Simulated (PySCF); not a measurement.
A side-by-side comparison of computed properties.

First species: C5H7NSSi.
SMILES: `CC(=C=S)C[SiH2]C#N`

Second species: C5H7NSSi.
Numbering: `[CH3:1][S:2][SiH2:3][CH2:4][C:5]#[C:6][C:7]#[N:8]` (hydrogens: H9, H10, H11 on C1; H12, H13 on Si3; H14, H15 on C4)

Levels: PBE0/def2-SVPD for dipole moment, HOMO energy, LUMO energy, HOMO–LUMO gap, static isotropic polarisability and electronic spatial extent ⟨r²⟩ about the centre of nuclear charge; TDDFT PBE0/def2-SVPD for lowest singlet excitation; TDA PBE0/def2-SVPD for lowest triplet excitation (Tamm–Dancoff); GFN2-xTB for rotational constant A and rotational constant C. Geometries: GFN2-xTB. Each structure is a single optimised conformer of the isolated species, non-relativistic unless stated. Electronic properties by PySCF.

The conformers computed, where there is a choice (atom-mapped SMILES and torsion angles):
- `[CH3:1][C:2](=[C:3]=[S:4])[CH2:5][SiH2:6][C:7]#[N:8]`: C1–C2–C5–Si6 -85°, C2–C5–Si6–C7 175°
- `[CH3:1][S:2][SiH2:3][CH2:4][C:5]#[C:6][C:7]#[N:8]`: C1–S2–Si3–C4 180°, S2–Si3–C4–C5 180°

```tsv
property	column X	column Y
dipole moment	3.41 D	5.44 D
HOMO energy	-6.37 eV	-7.28 eV
LUMO energy	-2.41 eV	-1.21 eV
HOMO–LUMO gap	3.96 eV	6.07 eV
lowest singlet excitation	2.22 eV	5.04 eV
lowest triplet excitation (Tamm–Dancoff)	1.84 eV	4.12 eV
static isotropic polarisability	115.4 au	118.9 au
electronic spatial extent ⟨r²⟩ about the centre of nuclear charge	2044 bohr²	2568 bohr²
rotational constant A	2.878 GHz	7.089 GHz
rotational constant C	0.517 GHz	0.397 GHz
```

Which column belongs to which species?

Column X is the first species and column Y the second. The first has 15 atoms and 74 electrons, the second 15 and 74.

How does each property change from the first species to the second?

dipole moment +2.03 D; HOMO energy -0.91 eV; LUMO energy +1.20 eV; HOMO–LUMO gap +2.11 eV; lowest singlet excitation +2.82 eV; lowest triplet excitation (Tamm–Dancoff) +2.28 eV; static isotropic polarisability +3.5 au; electronic spatial extent ⟨r²⟩ about the centre of nuclear charge +524 bohr²; rotational constant A +4.211 GHz; rotational constant C -0.120 GHz.

On the first: In atomic units the dipole is 1.34 e·bohr (1 au = 2.5417 D). A dipole of 3.41 D is allowed in C1, and pure rotational transitions are dipole-allowed.

On the second: The principal polarisabilities are 77.8, 91.0 and 187.9 au; their mean is the isotropic value. In atomic units the dipole is 2.14 e·bohr (1 au = 2.5417 D).

Of two timed runs behind this (TDDFT PBE0/def2-SVPD; inputs of 15 atoms), the shorter took 84 s of wall time and the longer 91 s, on one thread of Arm Neoverse N1. The hosts were shared, so the times are rough.
